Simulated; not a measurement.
Consider the redistribution: `C[NH][InH][OH]` + `[CH3][AlH][Cl]` → `[OH][InH2]` + `C[NH][Al]([CH3])[Cl]`.

Isolated molecules relaxed with PBE0-D4/def2-TZVP; ΔE leaves out vibrations. CBS: MP2 limit from def2 TZ/QZ plus the TZ coupled-cluster correction, frozen cores. DFT in def2-TZVPP. B3LYP here is the variant with VWN-RPA as its local correlation; programs differ in this. def2 core potentials past Kr. For In outer-core shells are correlated without core-valence functions, which leaves a few kJ/mol of doubt a bond. Each species was taken in one conformer, which may not be the lowest.

**Question.** Is it downhill or uphill in electronic energy at CCSD(T)/CBS, and by how much? (An estimate is asked.)

**Answer.** The program gave: Downhill: ΔE = -82.7 kJ/mol.

**Question.** What do these levels give: PBE0-D4, B3LYP-D4, ωB97X-V, B2PLYP, PBE0, HF/def2-TZVPP, MP2/def2-TZVPP, CCSD/def2-TZVPP, HF/def2-QZVPP, SCS-MP2/def2-QZVPP, HF/CBS(def2), CCSD/CBS(def2)? (Best estimate.)

**Answer.** The calculation gave: PBE0-D4 -91.8, B3LYP-D4 -92.7, ωB97X-V -89.0, B2PLYP -88.9, PBE0 -90.7, HF/def2-TZVPP -93.4, MP2/def2-TZVPP -85.8, CCSD/def2-TZVPP -89.4, HF/def2-QZVPP -93.2, SCS-MP2/def2-QZVPP -83.4, HF/CBS(def2) -93.2, CCSD/CBS(def2) -84.3 kJ/mol.

Largest T1 diagnostic among the species: 0.017.

From PBE to PBE0 (25 % exact exchange), in def2-TZVPP and without D4, ΔE moves by −3.1 kJ/mol. In def2-TZVPP, CCSD(T) changes the Hartree–Fock value by +5.6 kJ/mol (the triples alone add +1.7 kJ/mol) and MP2 changes it by +7.6 kJ/mol.

Wall times of runs on species here (5 to 12 atoms): PBE0-D4/def2-TZVPP single point (4 runs), 0.96 to 4.3 s each on 2 to 4 threads; CCSD(T)/def2-QZVPP single point, 5 s on one NVIDIA H100 GPU, with 2 threads; MP2/def2-QZVPP single point (3 runs), 11 to 29 s each on 2 to 4 threads; CCSD(T)/def2-TZVPP single point (4 runs), 9 s to 4 min each on 2 to 4 threads. They ran on various AMD EPYC and Arm Neoverse processors (where recorded). Some hosts and some GPUs were shared, and the program was a development build.
